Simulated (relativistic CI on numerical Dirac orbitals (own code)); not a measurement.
# What each ingredient does to the levels of No XLIV

Base calculation: Dirac-Coulomb-Breit CI, separate exchange-only KLI orbitals for each configuration, a model potential for QED, unscaled Slater integrals.

Configurations in the expansion (outside the closed core [Ar] 3d10): 4s²4p⁶4d¹⁰4f¹³, 4s²4p⁶4d⁹4f¹⁴, 4s²4p⁶4d¹⁰4f¹²5s, 4s²4p⁶4d¹⁰4f¹¹5s², 4s²4p⁶4d¹⁰4f¹²5p, 4s²4p⁵4d¹⁰4f¹⁴, 4s²4p⁶4d¹⁰4f¹¹5s5p, 4s²4p⁶4d¹⁰4f¹²5d, 4s²4p⁶4d⁹4f¹³5s, 4s²4p⁶4d¹⁰4f¹¹5p², 4s²4p⁶4d¹⁰4f¹¹5s5d, 4s²4p⁶4d⁹4f¹²5s², 4s4p⁶4d¹⁰4f¹⁴, 4s²4p⁶4d⁸4f¹⁴5s, 4s²4p⁶4d¹⁰4f¹²5f, 4s²4p⁶4d¹⁰4f¹¹5p5d, 4s²4p⁶4d⁹4f¹²5s5p, 4s²4p⁶4d⁹4f¹³5p, 4s²4p⁶4d¹⁰4f¹²6s, 4s²4p⁶4d⁸4f¹⁴5p, 4s²4p⁶4d¹⁰4f¹²5g, 4s²4p⁶4d¹⁰4f¹¹5d², 4s²4p⁶4d⁹4f¹²5p², 4s²4p⁶4d¹⁰4f¹²6p, 4s²4p⁶4d⁸4f¹³5s², 4s²4p⁶4d⁹4f¹³5d, 4s²4p⁵4d¹⁰4f¹²5s², 4s²4p⁶4d⁸4f¹⁴5d, 4s²4p⁶4d¹⁰4f¹²6d, 4s²4p⁵4d¹⁰4f¹³5s, 4s²4p⁵4d⁹4f¹⁴5s, 4s²4p⁶4d¹⁰4f¹²7s, 4s²4p⁶4d⁹4f¹³6s, 4p⁶4d¹⁰4f¹⁴5s. Levels of other configurations are missing.

The lowest level and the first level of each name with at least 55 % of one term (blank where a level has no safe partner in the second run):

```tsv
Level	Base (eV)	Shift (eV)
4s²4p⁶4d¹⁰4f¹³ ²F°7/2	0.000	0.000
4s²4p⁶4d¹⁰4f¹³ ²F°5/2	21.973	-0.013
4s²4p⁶4d¹⁰4f¹²5s ⁴H13/2	303.583	+0.550
4s²4p⁶4d¹⁰4f¹²5s ²H11/2	305.461	+0.368
4s²4p⁶4d¹⁰4f¹²5s ⁴F9/2	305.703	+0.344
4s²4p⁶4d¹⁰4f¹²5s ⁴H9/2	325.571	+0.554
4s²4p⁶4d¹⁰4f¹²5s ⁴H11/2	325.592	+0.520
4s²4p⁶4d¹⁰4f¹²5s ⁴F7/2	327.434	+0.394
4s²4p⁶4d¹⁰4f¹²5s ⁴F5/2	328.711	+0.269
4s²4p⁶4d¹⁰4f¹²5s ⁴P5/2	334.531	-0.281
4s²4p⁶4d¹⁰4f¹²5s ²I13/2	336.324	-0.606
4s²4p⁶4d¹⁰4f¹²5s ²I11/2	336.449	-0.594
4s²4p⁶4d¹⁰4f¹²5s ⁴P3/2	338.599	-0.662
4s²4p⁶4d¹⁰4f¹²5s ²P1/2	339.936	-0.811
4s²4p⁶4d¹⁰4f¹²5s ⁴H7/2	348.190	+0.498
4s²4p⁶4d¹⁰4f¹²5s ²S1/2	369.576	-1.616
4s²4p⁶4d¹⁰4f¹²5p ⁴G°11/2	394.858	+0.688
4s²4p⁶4d¹⁰4f¹²5p ²K°13/2	427.412	-0.484
4s²4p⁶4d¹⁰4f¹²5p ²H°11/2	428.110	-0.511
4s²4p⁶4d⁹4f¹⁴ ²D5/2	439.352	+0.214
4s²4p⁶4d⁹4f¹⁴ ²D3/2	517.552	+0.232
4s²4p⁶4d¹⁰4f¹²5p ⁴I°15/2	549.162	+0.612
```

At this charge energies of transitions that change n are usually good to better than 1 %, and those within a shell (Δn = 0) to a few per cent.

Q: One thing was changed in a second run, which moved the levels as shown. Which?
A. QED terms removed
B. configuration mixing switched off
C. valence Slater integrals scaled by 0.9
D. Breit term removed

A: C. Valence Slater integrals scaled by 0.9. Scaling acts on the splittings between terms and on the mixing, and leaves the fine structure of pure LS terms nearly alone; in jj coupling it moves the levels of one term differently.

LS names give the leading component of a level, which can be under half, so a name can repeat, a term be missing and a line seem to break the LS rules.

Run times: of two timed runs behind this, the shorter took 15 s of wall time and the longer 16 s, on one thread (processor not recorded).
